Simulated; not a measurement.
Level of theory: the program with B3LYP-D3(BJ)/def2-SVP. All species are isolated molecules in the gas phase. B3LYP has the VWN-RPA correlation part, as in Gaussian.  In the def2 sets, heavy atoms carry core potentials.

Reference species: adamantane-like cage (HSn)3(methylSn)O6 (neutral, multiplicity 1).

```
Quantity          Value
-------------  --------
HOMO           -7.70 eV
dipole moment    1.48 D
LUMO           -1.98 eV
HOMO–LUMO gap   5.72 eV
```

After one change: the HOMO rises to -7.43 eV; the dipole moment rises by 0.78 D; the LUMO rises by 0.04 eV; the HOMO–LUMO gap falls by 0.23 eV.

Problem. What was changed between the two runs? The new species is one of these.
A) adamantane-like cage (HSn)3(2,2,2-trifluoroethylSn)O6
B) adamantane-like cage (HSn)3(trifluoromethylSn)O6
C) adamantane-like cage (HSn)3(tert-butylSn)O6
D) adamantane-like cage (HSn)3(vinylSn)O6

Solution. C, adamantane-like cage (HSn)3(tert-butylSn)O6
